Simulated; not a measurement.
The numbers below are computed, except where a source is named.
Q: The curium ion Cm3+, [Rn] 5f7. Level of theory: non-relativistic Kohn-Sham, r2SCAN, spin-polarised, spherical densities, point nucleus; meta-GGA in the generalised Kohn-Sham scheme (a radial shooting solver on a logarithmic mesh with Libxc functionals). Every spin shell is full or empty, so the densities are truly spherical. Functionals are evaluated on that one density, not self-consistently. Rank these orbital-free kinetic functionals by their error against the exact value of the orbitals, and give that value: Thomas-Fermi, von Weizsacker, TF + vW, TF + vW/5, LC94, Perdew 92, LKT, PG1, DePristo-Kress.

A: Exact: 28391.1 hartree. From best to worst, with 100 (|E| - |E exact|)/|E exact| (equal figures are ties): LC94 +0.05, DePristo-Kress -0.18, Perdew 92 -0.62, TF + vW/5 +2.33, Thomas-Fermi -4.33, PG1 +11.59, LKT +14.89, TF + vW +28.98, von Weizsacker -66.69.

Run time: the run behind this took 0.33 s on one thread (processor not recorded).
